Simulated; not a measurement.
`CN[Si](F)(F)Cl` + `C1=NC1` → `F[SiH](F)Cl` + `CNC1C=N1`  (formal exchange of groups at the Si–N bond)

Program: an electronic-structure code. Geometries: PBE0-D4/def2-TZVP. ΔE: electronic, gas phase. CCSD(T)/CBS is the MP2 limit (def2-TZVPP, def2-QZVPP) plus CCSD(T) − MP2 in def2-TZVPP, frozen cores. Functionals use def2-TZVPP. One conformer a species, not always the lowest.

| level | ΔE (kJ/mol) |
| --- | --- |
| PBE-D4 | 96.6 |
| r2SCAN | 105.2 |
| MP2/def2-TZVPP | 106.2 |
| SCS-MP2/def2-QZVPP | 106.8 |

Task: What does CCSD(T)/CBS give? (Best estimate.)

Result: Computed: +108.0 kJ/mol. The listed levels differ from it by -11.4, -2.8, -1.8, -1.2 kJ/mol.

Largest T1 diagnostic among the species: 0.012.

In def2-TZVPP, CCSD(T) changes the Hartree–Fock value by −6.7 kJ/mol (the triples alone add −2.7 kJ/mol) and MP2 changes it by −6.7 kJ/mol. The D4 term adds +4.3 kJ/mol with B3LYP and +2.3 kJ/mol with PBE0; it sums over pairs of atoms, weighted by their polarisabilities, and B3LYP, whose exchange is more repulsive, gets the larger term. From PBE to PBE0 (25 % exact exchange), in def2-TZVPP and without D4, ΔE moves by +7.3 kJ/mol.

CCSD(T)/CBS has its own doubt, a few kJ/mol and more with outer-core shells, so smaller differences from it don't rank the levels.

B3LYP here is the variant with VWN-RPA as its local correlation; programs differ in this.

Wall-clock times of runs on species here (5 to 11 atoms): PBE-D4/def2-TZVPP single point (4 runs), 1.1 to 3.2 s each; MP2/def2-QZVPP single point (4 runs), 6 to 31 s each; PBE0-D4/def2-TZVP relaxation (4 runs), 7 to 49 s each; CCSD(T)/def2-TZVPP single point (4 runs), 8.5 s to 4.3 min each. They ran on 2 to 4 threads of various Arm Neoverse processors (where recorded). Some hosts were shared, and the program was a development build.
